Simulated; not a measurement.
An input meant for Sn3H4 (charge 0, singlet).

```yaml
crystal:
  periodic: [false, false, false]
  atoms:
    - {symbol: Sn, position_ang: [1.018483, -0.497073, -1.629584]}
    - {symbol: Sn, position_ang: [-1.659965, -1.083281, -0.106174]}
    - {symbol: Sn, position_ang: [0.352204, 0.867364, 0.953177]}
    - {symbol: H, position_ang: [-1.771434, 0.758465, 0.349035]}
    - {symbol: H, position_ang: [1.918446, -0.401452, 0.040998]}
    - {symbol: H, position_ang: [-0.717350, -0.978104, 1.540080]}
    - {symbol: H, position_ang: [0.859616, 1.334081, -1.147521]}
basis:
  gaussian: {orbitals: def2-SVP}
total_charge: -1
magnetization: {spin_polarized: true, initial_magnetization: 2}
hamiltonian: {xc: {name: PBEsol}}
scf: {omitted_lower_state_checks: [starts]}
```

```sh
$ dft run in.yaml --threads 4 --pin off --events-out ev --progress --plain --max-ram 3916MiB
```

It prints (some lines left out):

```
Error: a molecule whose nuclei and cores have a total charge of 70 cannot have a net charge of -1 together with 2 unpaired electrons
```

**Question.** What is wrong with this run?

**Answer.** The number of unpaired electrons doesn't fit the electron count. The program refused the input.

Timing: the calculation behind this (7 atoms in its input) lasted 0.05 s of wall time on 4 threads of Arm Neoverse V2. The host was shared with other jobs. The program was a development build.
